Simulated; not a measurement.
Reactions of `CBB(C)F`.

Isolated molecules relaxed with PBE0-D4/def2-TZVP; ΔE leaves out vibrations. CBS: MP2 limit from def2 TZ/QZ plus the TZ coupled-cluster correction, frozen cores. This one scheme is used for every species. DFT in def2-TZVPP. Elements past krypton have def2 core potentials. For Ge, I outer-core shells are correlated without core-valence functions, which leaves a few kJ/mol of doubt a bond. Scalar relativity is left out up to krypton. One conformer a species, not always the lowest. Close contacts that the SMILES don't draw, and that count in the energies: S···B 2.43 Å in `CB(F)C(O)S`.

| reaction | r2SCAN-D4 (kJ/mol) | CCSD(T)/CBS(def2) (kJ/mol) |
| --- | --- | --- |
| `CBB(C)F` + `[CH3][AlH2]` → `CB[CH2][AlH2]` + `CBF` | -68 | -68 |
| `CBB(C)F` + `C#CNC` → `C#CB(C)F` + `CBNC` | -268 | -278 |
| `CBB(C)F` + `C=O` → `CBF` + `CBC=O` | -30 | -27 |
| `CBB(C)F` + `NCF` → `CBNCF` + `CBF` | -161 | -164 |
| `CBB(C)F` + `CCC(O)S` → `CB(F)C(O)S` + `CBCC` | -69 | -56 |
| `CBB(C)F` + `O[SiH](I)[SiH2]F` → `CB[SiH](O)I` + `CB(F)[SiH2]F` | -3 | 0 |
| `CBB(C)F` + `[CH3][Al]([F])[GeH3]` → `C[B](F)[GeH3]` + `C[BH][Al]([CH3])[F]` | 54 | 50 |
| `CBB(C)F` + `O=CO` → `CBOC=O` + `CBF` | -136 | -141 |
| `CBB(C)F` + HI → `CBI` + `CBF` | -107 | -111 |
| `CBB(C)F` + `C=C(C)F` → `CBBF` + `C/C=C(/C)F` | 51 | 47 |

Largest T1 diagnostic: 0.016, for `O=CO`.

Wall-clock times of runs on species here (2 to 13 atoms): PBE0-D4/def2-TZVPP single point (27 runs), 0.35 to 7 s each; PBE0-D4/def2-TZVP vibrational analysis (20 runs), 3.6 s to 5.1 min each. They ran on 2 to 4 threads of various AMD EPYC, Arm Neoverse and Intel Xeon processors (where recorded). Some hosts were shared, so the times are rough. The program was a development build.
